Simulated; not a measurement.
`C[SiH2]O[SiH3]` → CH₄ + `[SiH]O[SiH3]` at 700 K and 1 bar (silylene formation by 1,1-elimination).

Calculated with an electronic-structure code (gas phase, PBE0-D4/def2-TZVP geometries, no zero-point term in ΔE). CCSD(T)/CBS is the MP2 limit (def2-TZVPP, def2-QZVPP) plus CCSD(T) − MP2 in def2-TZVPP, frozen cores. This one scheme is used for every species. One conformer a species, not always the lowest.

```tsv
species	CCSD(T)/CBS energy (Eh)	H − E (kJ/mol)	S (J/(mol·K))
`C[SiH2]O[SiH3]`	-696.28988	305.1	501.1
CH₄	-40.46206	145.9	224.0
`[SiH]O[SiH3]`	-655.75389	152.1	389.4
```

H − E and S are ideal-gas, rigid-rotor, harmonic terms from PBE0-D4/def2-TZVP, for one conformer and one mirror image of each species. 1 Eh = 2625.50 kJ/mol, R = 8.31446 J/(mol·K).

**Question.** By hand: ΔE, ΔH, ΔS and ΔG.

**Answer.** ΔE = (-40.46206) + (-655.75389) − (-696.28988) = 0.07393 Eh = 194.1 kJ/mol. Δ(H − E) = 145.9 + 152.1 − 305.1 = -7.1, so ΔH = 187.0 kJ/mol. ΔS = 224.0 + 389.4 − 501.1 = 112.3 J/(mol·K). ΔG = 187.0 − 700 × (112.3)/1000 = 108.4 kJ/mol.

**Question.** By hand: the equilibrium constant, and the temperature at which ΔG would vanish if ΔH and ΔS stayed fixed.

**Answer.** log₁₀ K = −ΔG/(RT ln 10) = -8.1. ΔG = 0 at ΔH/ΔS = 1665 K.

The number of gas molecules changes by +1, which sets the sign of ΔS. A doubt of 5 kJ/mol in ΔE shifts log₁₀ K by 0.4 here. Other conformers and mirror images would add mixing entropy, several J/(mol·K) or more a flexible species. Modes under 60 cm⁻¹, often nearly free rotors, make the harmonic entropy too high. These are equilibria of isolated gas molecules and say nothing of rates. Largest T1 diagnostic: 0.014 (customary marks: 0.02 for closed shells, 0.045 for open ones).

Wall-clock times of runs on species here (5 to 12 atoms): PBE0-D4/def2-TZVPP single point (3 runs), 0.25 to 6.5 s each; MP2/def2-QZVPP single point, 12 s; PBE0-D4/def2-TZVP relaxation (3 runs), 0.85 to 47 s each; PBE0-D4/def2-TZVP vibrational analysis (3 runs), 1.7 s to 6.1 min each. They ran on 2 threads (processor not recorded). The program was a development build.
